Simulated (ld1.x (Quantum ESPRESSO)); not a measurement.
**Scattering properties, TM potential for Dy**

```json
{"Element": "dysprosium (Dy)", "Generator": "ld1.x (Quantum ESPRESSO) 7.5", "Type": "norm-conserving Troullier–Martins (Kleinman–Bylander form)", "Functional": "PBE", "Relativity": "scalar-relativistic", "Frozen core": "[Kr] 4d10 4f9", "Valence charge": "11", "Reference configuration": "5s2 5p6 5d2 6s1 6p0", "Partial waves": "5s (bound): rc 2.25 bohr; 5p (bound): rc 1.65 bohr; 5d (bound): rc 2.10 bohr", "Local potential": "all-electron potential smoothed inside 1.90 bohr (lloc = -1)", "Core correction": "Bessel-smoothed model core, default radius (core density twice the valence density)"}
```

Occupied shells without a wave of their own: 6s. They enter only through the test configuration that unscreens the potential, and ld1.x also counts them in the model core charge.

The phase is arctan(r·u′/u) with u = r·R(r), unwrapped; energies in Ry, scanned from -6 to 5 Ry. A pole is an energy at which the radial function vanishes at the test radius. The pseudo phase is shifted by a multiple of π to meet the all-electron one at the reference energy, and phase errors are pseudo minus all-electron; the curves can meet again beyond the range given. Levels narrower than the energy grid can be missing from the lists of poles.

Problem. For each channel, where are the poles, and over which energies does the pseudopotential scatter like the atom?

Solution.

```
channel  radius (bohr)  reference energy (Ry)  poles, all-electron  poles, pseudo  unbroken range about the reference energy with phases within 0.05 rad  phase error 1 Ry above the reference energy (rad)
      s           2.44                  -3.78          -3.60, 4.99    -3.60, 2.44                                                             below -0.7                                             -0.002
      p           2.44                  -2.00                -1.56          -1.56                                                        the whole range                                             -0.000
      d           2.44                  -0.12                 1.39           1.38                                                              below 3.9                                             -0.001
```

The potential misses its own reference levels by up to 0.4 eV. ld1.x takes every shell without a wave as core, so the model core holds the 6s electrons as well and exchange and correlation see them twice. This cancels in the reference configuration, but the file is broken for other ones, and its errors say nothing about a proper core correction.

Phases in the p channel:

| E (Ry) | all-electron | pseudo |
| --- | --- | --- |
| -6.00 | 1.381 | 1.381 |
| -5.74 | 1.375 | 1.375 |
| -5.48 | 1.368 | 1.368 |
| -5.22 | 1.361 | 1.361 |
| -4.96 | 1.352 | 1.352 |
| -4.70 | 1.342 | 1.342 |
| -4.44 | 1.330 | 1.330 |
| -4.18 | 1.316 | 1.316 |
| -3.92 | 1.298 | 1.298 |
| -3.66 | 1.274 | 1.274 |
| -3.40 | 1.242 | 1.242 |
| -3.14 | 1.194 | 1.194 |
| -2.88 | 1.109 | 1.109 |
| -2.62 | 0.923 | 0.923 |
| -2.36 | 0.277 | 0.277 |
| -2.10 | -1.010 | -1.010 |
| -1.84 | -1.421 | -1.421 |
| -1.58 | -1.563 | -1.563 |
| -1.32 | -1.637 | -1.637 |
| -1.06 | -1.687 | -1.687 |
| -0.80 | -1.725 | -1.725 |
| -0.54 | -1.758 | -1.759 |
| -0.28 | -1.791 | -1.791 |
| -0.02 | -1.824 | -1.824 |
| 0.24 | -1.860 | -1.861 |
| 0.50 | -1.903 | -1.903 |
| 0.76 | -1.954 | -1.955 |
| 1.02 | -2.021 | -2.023 |
| 1.28 | -2.111 | -2.114 |
| 1.54 | -2.240 | -2.247 |
| 1.80 | -2.438 | -2.449 |
| 2.06 | -2.746 | -2.766 |
| 2.32 | -3.176 | -3.206 |
| 2.58 | -3.618 | -3.647 |
| 2.84 | -3.943 | -3.966 |
| 3.10 | -4.152 | -4.170 |
| 3.36 | -4.288 | -4.302 |
| 3.62 | -4.381 | -4.392 |
| 3.88 | -4.448 | -4.457 |
| 4.14 | -4.498 | -4.506 |
| 4.40 | -4.537 | -4.545 |
| 4.66 | -4.569 | -4.576 |
| 4.92 | -4.595 | -4.602 |

The run behind this took 1.8 s of wall time on one thread (processor not recorded).
